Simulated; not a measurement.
# Molecular dynamics of Rb24H3N

Input file:

```yaml
accuracy: low
crystal:
  lattice:
    - [11.18, 0.0, 0.0]
    - [8.385, 11.858181, 0.0]
    - [0.0, 0.0, 26.858181]
  atoms:
    - { symbol: Rb, position: [-0.25, 0.3333333, 0.0372326] }
    - { symbol: Rb, position: [0.25, 0.3333333, 0.0372326] }
    - { symbol: Rb, position: [-0.25, 0.6666667, 0.0372326] }
    - { symbol: Rb, position: [0.25, 0.6666667, 0.0372326] }
    - { symbol: Rb, position: [-0.25, 1.0, 0.0372326] }
    - { symbol: Rb, position: [0.25, 1.0, 0.0372326] }
    - { symbol: Rb, position: [0.0, 0.0, 0.1844029] }
    - { symbol: Rb, position: [0.5, 0.0, 0.1844029] }
    - { symbol: Rb, position: [0.0, 0.3333333, 0.1844029] }
    - { symbol: Rb, position: [0.5, 0.3333333, 0.1844029] }
    - { symbol: Rb, position: [0.0, 0.6666667, 0.1844029] }
    - { symbol: Rb, position: [0.5, 0.6666667, 0.1844029] }
    - { symbol: Rb, position: [-0.25, 0.3333333, 0.3315732] }
    - { symbol: Rb, position: [0.25, 0.3333333, 0.3315732] }
    - { symbol: Rb, position: [-0.25, 0.6666667, 0.3315732] }
    - { symbol: Rb, position: [0.25, 0.6666667, 0.3315732] }
    - { symbol: Rb, position: [-0.25, 1.0, 0.3315732] }
    - { symbol: Rb, position: [0.25, 1.0, 0.3315732] }
    - { symbol: Rb, position: [0.0, 0.0, 0.4787435] }
    - { symbol: Rb, position: [0.5, 0.0, 0.4787435] }
    - { symbol: Rb, position: [0.0, 0.3333333, 0.4787435] }
    - { symbol: Rb, position: [0.5, 0.3333333, 0.4787435] }
    - { symbol: Rb, position: [0.0, 0.6666667, 0.4787435] }
    - { symbol: Rb, position: [0.5, 0.6666667, 0.4787435] }
    - { symbol: "N", position: [-0.0063466, 0.6651852, 0.6735292] }
    - { symbol: H, position: [-0.0267775, 0.7377027, 0.6876776] }
    - { symbol: H, position: [-0.0831008, 0.6565139, 0.6876776] }
    - { symbol: H, position: [0.0908386, 0.6013389, 0.6876776] }
basis:
  ecutwfc: 420.0
kpoints:
  mp_grid: { grid: [1, 1, 1] }
hamiltonian:
  xc: pbe
scf:
  occupations: { method: fermi_dirac, width: 0.05 }
  lower_state_search: "off"
md:
  timestep: 0.5
  n_steps: 480
  ensemble: nve
  initial_velocities: zero
  seed: 830790
  initial_site_velocities:
    - { site: 24, velocity: [0.0265, 0.0, -0.031581] }
    - { site: 25, velocity: [0.0265, 0.0, -0.031581] }
    - { site: 26, velocity: [0.0265, 0.0, -0.031581] }
    - { site: 27, velocity: [0.0265, 0.0, -0.031581] }
  constraints: [{ sites: [0, 1, 2, 3, 4, 5] }]
```

Launched with:

```bash
$ dft run input.yaml --threads 4 --pin off --max-ram 10240MiB --backend cpu --events-out ev --progress --plain --runs-dir out
```

It starts from an unrelaxed structure (largest force component 0.49 eV/Å).

Output, in part (step lines):

```
md step     0: t =     0.00 fs  T =   527.5 K  F+E_penalty+E_count = -78846.42075116 eV  E_kin = 1.500023 eV  conserved = -78844.92072780 eV  (9 SCF iters)
md step     1: t =     0.50 fs  T =   527.9 K  F+E_penalty+E_count = -78846.42203260 eV  E_kin = 1.501289 eV  conserved = -78844.92074376 eV  (6 SCF iters)
md step     2: t =     1.00 fs  T =   528.7 K  F+E_penalty+E_count = -78846.42426358 eV  E_kin = 1.503478 eV  conserved = -78844.92078556 eV  (6 SCF iters)
md step     3: t =     1.50 fs  T =   529.6 K  F+E_penalty+E_count = -78846.42681525 eV  E_kin = 1.505981 eV  conserved = -78844.92083440 eV  (6 SCF iters)
md step     4: t =     2.00 fs  T =   530.3 K  F+E_penalty+E_count = -78846.42894858 eV  E_kin = 1.508079 eV  conserved = -78844.92087000 eV  (6 SCF iters)
md step     5: t =     2.50 fs  T =   530.7 K  F+E_penalty+E_count = -78846.43012359 eV  E_kin = 1.509245 eV  conserved = -78844.92087880 eV  (3 SCF iters)
md step     6: t =     3.00 fs  T =   530.8 K  F+E_penalty+E_count = -78846.43020615 eV  E_kin = 1.509347 eV  conserved = -78844.92085886 eV  (3 SCF iters)
md step     7: t =     3.50 fs  T =   530.5 K  F+E_penalty+E_count = -78846.42949938 eV  E_kin = 1.508680 eV  conserved = -78844.92081981 eV  (3 SCF iters)
[... lines left out ...]
md step   480: t =   240.00 fs  T =   327.9 K  F+E_penalty+E_count = -78845.85336734 eV  E_kin = 0.932404 eV  conserved = -78844.92096296 eV  (6 SCF iters)
```

The steps, from the saved trajectory:

```
time (fs)  T (K)  potential energy less start (eV)  conserved less start (meV/atom)
        0    527                             0.000                             0.00
        8    534                            -0.018                             0.00
       16    539                            -0.032                             0.00
       24    545                            -0.051                             0.00
       32    555                            -0.079                            -0.01
       40    564                            -0.103                             0.00
       48    575                            -0.135                             0.00
       56    587                            -0.169                            -0.01
       64    596                            -0.195                             0.00
       72    607                            -0.227                            -0.01
       80    612                            -0.240                             0.00
       88    612                            -0.240                             0.00
       96    601                            -0.210                             0.00
      104    580                            -0.151                             0.00
      112    554                            -0.076                            -0.01
      120    519                             0.023                             0.00
      128    460                             0.192                            -0.01
      136    336                             0.545                             0.00
      144    295                             0.661                            -0.01
      152    363                             0.466                            -0.01
      160    392                             0.386                            -0.01
      168    419                             0.309                             0.00
      176    434                             0.267                            -0.01
      184    442                             0.242                            -0.01
      192    428                             0.283                            -0.01
      200    407                             0.342                            -0.01
      208    390                             0.390                             0.00
      216    378                             0.425                            -0.01
      224    354                             0.493                             0.00
      232    347                             0.514                            -0.01
      240    328                             0.567                            -0.01
```

All steps were run. The conserved energy stayed within 0.011 meV per atom of its start (net change -0.0084 meV per atom), so the integration is sound. A run of 0.24 ps of so small a system gives no equilibrium averages. Limits of this set-up: coarse k mesh, slab without dipole correction, no dispersion correction for a molecule that may bind weakly, a typed lattice constant that wasn't relaxed here, low accuracy level.

Mean squared displacements from the first frame to the last: Rb 0.06 Å², N 47.42 Å², H 59.47 Å².

Last frame:

```xyz
28
Lattice="11.1800 0.0000 0.0000 8.3850 11.8582 0.0000 0.0000 0.0000 26.8582" Properties=species:S:1:pos:R:3
Rb 0.000 3.953 1.000
Rb 5.590 3.953 1.000
Rb 2.795 7.905 1.000
Rb 8.385 7.905 1.000
Rb 5.590 11.858 1.000
Rb 11.180 11.858 1.000
Rb -0.002 0.000 4.785
Rb 5.589 0.001 4.782
Rb 2.796 3.950 4.786
Rb 8.387 3.955 4.783
Rb 5.592 7.906 4.783
Rb 11.178 7.905 4.781
Rb 0.011 3.945 9.056
Rb 5.581 3.944 9.058
Rb 2.824 7.906 9.048
Rb 8.385 7.909 8.937
Rb 5.588 11.859 9.057
Rb 11.169 11.878 9.058
Rb -0.013 0.138 12.748
Rb 5.592 0.008 12.776
Rb 2.802 3.947 12.762
Rb 8.394 3.813 12.758
Rb 5.344 7.911 12.980
Rb 12.161 7.914 12.521
N 8.050 7.768 11.692
H 7.559 8.611 11.353
H 9.039 7.819 11.398
H 7.625 6.960 11.222
```

The run took 50 min on 4 threads of Arm Neoverse V1, with other jobs on the host, peak memory 2.5 GiB.
